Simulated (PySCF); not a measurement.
Ga(H)2(OH)(AsH3) (AsGaH6O), SMILES [AsH3].[OH][GaH2] (of its parts, which are bonded in the computed structure), neutral, multiplicity 1.

Geometry: PBE0-D3(BJ)/def2-SVP. The structure was generated by enumeration; whether it is a known compound was not checked.

Calculation: HF/def2-TZVP (PySCF).

The molecule is in vacuum.

The total energy is -4235.84038 hartree and the highest occupied level is -10.90 eV. The lowest empty level is 2.67 eV, the orbital gap is 13.57 eV and the dipole moment is 3.33 D. The quadrupole, principal values (traceless, Buckingham form, about the centre of nuclear charge) is -7.58, 1.03, 6.55 D·Å and the mean static polarisability comes out as 61.6 bohr³ (9.13 Å³). The polarisability, principal values comes out as 56.4, 58.4, 70.1 bohr³.
